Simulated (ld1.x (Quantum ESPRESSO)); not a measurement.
# How hard is this Es PAW potential?

einsteinium (Es), PAW, made with ld1.x (Quantum ESPRESSO) 7.5 (PBE, scalar-relativistic). Core [Xe] 4f14 5d10 5f10, reference 6s2 6p6 6d1 7s2 7p0. Waves: 6s (bound): rcut 1.70, rcutus 2.05 bohr; 7s (bound): rcut 1.70, rcutus 2.05 bohr; 6p (bound): rcut 2.75, rcutus 3.05 bohr; 7p (bound, empty): rcut 2.75, rcutus 3.05 bohr; 6d (bound): rcut 3.45, rcutus 4.15 bohr; 6d channel at 0.75 Ry: rcut 3.45, rcutus 4.15 bohr; 6f channel at -0.1 Ry: rcut 2.60, rcutus 2.95 bohr; 6f channel at 2.3 Ry: rcut 2.60, rcutus 2.95 bohr. Local part: all-electron potential smoothed inside 4.15 bohr (lloc = -1). Core correction: Bessel-smoothed model core, default radius (core density twice the valence density). Augmentation charge: BESSEL, radius 1.35 bohr.

The pseudo-atom Hamiltonian at the reference potential is diagonalised in spherical Bessel functions j_l(qr) that vanish at 20 bohr, with q² up to the cutoff. All-electron valence levels (Ry): 6s -4.5724, 7s -0.3514, 6p -2.0329, 7p -0.0810, 6d -0.1254.

**Question.** How do the lowest levels (Ry) of each channel move with the cutoff, and are there ghosts?

**Answer.**

| cutoff (Ry) | s #1 | s #2 | p #1 | p #2 | p #3 | d #1 | f #1 | f #2 | Σ f·Δε (mRy) |
| --- | --- | --- | --- | --- | --- | --- | --- | --- | --- |
| 8 | -4.5182 | -0.2883 | -2.0314 | -0.0545 | 0.0592 | -0.1253 | 0.0955 | 0.2094 | 243.8 |
| 10 | -4.5574 | -0.3114 | -2.0326 | -0.0621 | 0.0555 | -0.1253 | 0.0955 | 0.2094 | 111.8 |
| 12 | -4.5696 | -0.3296 | -2.0326 | -0.0735 | 0.0507 | -0.1253 | 0.0955 | 0.2094 | 50.8 |
| 15 | -4.5717 | -0.3414 | -2.0329 | -0.0804 | 0.0481 | -0.1253 | 0.0955 | 0.2094 | 21.8 |
| 18 | -4.5718 | -0.3493 | -2.0329 | -0.0805 | 0.0481 | -0.1253 | 0.0955 | 0.2094 | 5.7 |
| 21 | -4.5721 | -0.3508 | -2.0329 | -0.0807 | 0.0480 | -0.1253 | 0.0955 | 0.2094 | 2.0 |
| 25 | -4.5723 | -0.3513 | -2.0329 | -0.0809 | 0.0479 | -0.1253 | 0.0955 | 0.2094 | 0.6 |
| 30 | -4.5724 | -0.3513 | -2.0329 | -0.0809 | 0.0479 | -0.1253 | 0.0955 | 0.2094 | 0.3 |
| 35 | -4.5724 | -0.3513 | -2.0329 | -0.0809 | 0.0479 | -0.1253 | 0.0955 | 0.2094 | 0.2 |
| 400 | -4.5724 | -0.3514 | -2.0329 | -0.0809 | 0.0479 | -0.1254 | 0.0955 | 0.2094 | 0.0 |

Result: no extra level below or beside the all-electron valence levels (s, p, d, f tested); 10 mRy is reached at 18 Ry and 1 mRy at 25 Ry.

Test run stopped at test 6 of 7 (negative rho), 5 before it not solved.

The run behind this took 4.6 s of wall time on one thread (processor not recorded).
